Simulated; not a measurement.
Mo+, configuration [Ar] 3d10 4s2 4p5.75 4d5 4f0.25 (fractional occupations, a model configuration). Method: non-relativistic Kohn-Sham, SCAN, spin-polarised, spherical densities, point nucleus; open shells are filled with parallel spins first (spin-orbit coupling, left out, can overturn this in heavy ions); meta-GGA in the generalised Kohn-Sham scheme; relativity is left out, which matters for an element this heavy; computed with a radial shooting solver on a logarithmic mesh with Libxc functionals.

Unscreened Slater integrals over Kohn-Sham orbitals (eV). They are taken over the spin-up orbitals.

F0(4f,4f): 2.0327
F2(4f,4f): 1.1466
F4(4f,4f): 0.77018
F6(4f,4f): 0.57163
F0(4f,4d): 2.5282
F2(4f,4d): 0.12861
F4(4f,4d): 0.023961
G1(4f,4d): 0.019179
G3(4f,4d): 0.010653
G5(4f,4d): 0.0072078
F0(4f,4p): 2.5291
F2(4f,4p): 0.063502
G2(4f,4p): 0.0027344
G4(4f,4p): 0.0017457
F0(4f,4s): 2.5292
G3(4f,4s): 0.0014288
F0(4d,4d): 13.977
F2(4d,4d): 6.9168
F4(4d,4d): 4.4801
F0(4d,4p): 16.123
F2(4d,4p): 7.7536
G1(4d,4p): 9.5944
G3(4d,4p): 5.8232
F0(4d,4s): 16.593
G2(4d,4s): 6.9059
F0(4p,4p): 19.569
F2(4p,4p): 10.316
F0(4p,4s): 20.421
G1(4p,4s): 13.941
F0(4s,4s): 21.405

Derived for the open shells (J is the average intra-shell exchange parameter used in DFT+U). 4p: J = F2/5 = 2.063 eV. 4d: Racah B = F2/49 - 5 F4/441 = 0.09036 eV, C = 35 F4/441 = 0.3556 eV, C/B = 3.93, F4/F2 = 0.648, J = (F2 + F4)/14 = 0.8141 eV. 4f: F4/F2 = 0.672, F6/F2 = 0.499, J = (286 F2 + 195 F4 + 250 F6)/6435 = 0.09651 eV.

The run behind this took 0.18 s of wall time on one thread of Arm Neoverse V2. The host was shared with other jobs, which can slow a run.
